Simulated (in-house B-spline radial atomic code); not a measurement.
Spin-orbit splittings of orbital energies (j = l + 1/2 less j = l - 1/2) and ratios of mean radii (lower j over upper j) along the 22-electron series, configuration [Ar] 3d4. Computed with a radial B-spline atomic code at the basis-set limit: Dirac-Hartree-Fock, average of the configuration, finite nuclei.

For ions that NIST doesn't list, the configuration is carried over from the isoelectronic series.

```csv
ion,Z,splitting of 3d (eV),radius ratio of 3d,splitting of 3p (eV),radius ratio of 3p,splitting of 2p (eV),radius ratio of 2p
Es77+,99,292.58,0.95821,1460.15,0.87211,5619.82,0.78489
Fm78+,100,306.43,0.95729,1540.65,0.86871,5920.33,0.77941
Md79+,101,320.77,0.95635,1625.25,0.86522,6235.87,0.77381
No80+,102,335.63,0.95541,1714.14,0.86164,6567.19,0.76809
Lr81+,103,351.01,0.95445,1807.51,0.85799,6915,0.76225
Rf82+,104,366.93,0.95348,1905.68,0.85423,7280.46,0.75628
Db83+,105,383.41,0.9525,2008.88,0.85038,7664.44,0.75017
Sg84+,106,400.44,0.95151,2117.39,0.84644,8067.97,0.74393
Bh85+,107,418.06,0.95051,2231.5,0.84239,8492.16,0.73754
Hs86+,108,436.26,0.94949,2351.57,0.83823,8938.32,0.731
Mt87+,109,455.07,0.94847,2477.74,0.83397,9407.16,0.72432
Ds88+,110,474.51,0.94743,2610.57,0.8296,9900.62,0.71749
Rg89+,111,494.57,0.94638,2750.51,0.8251,10420.4,0.71048
Cn90+,112,515.29,0.94532,2897.81,0.82049,10967.6,0.70331
Fl92+,114,558.73,0.94316,3216.55,0.81086,12152,0.68845
Mc93+,115,581.48,0.94206,3389.08,0.80584,12793.4,0.68073
Lv94+,116,604.94,0.94095,3570.95,0.80069,13469.9,0.67283
Ts95+,117,629.13,0.93983,3762.98,0.79538,14184.7,0.66473
Og96+,118,654.05,0.9387,3965.75,0.78991,14940,0.65642
```

(1) With what power of Z does the column «splitting of 2p (eV)» change over this range?

Answers

(1) A fit of the logarithm of its size against log Z from Z = 99 to 118 has slope 5.56. An unscreened hydrogenic electron would give 4 at low Z; screening makes the apparent power larger near the neutral end, and relativity raises it again at high Z.

Timing: 19 timed runs behind this needed 0.3 to 1 s of wall time each (median 0.53 s), on one thread (processor not recorded).
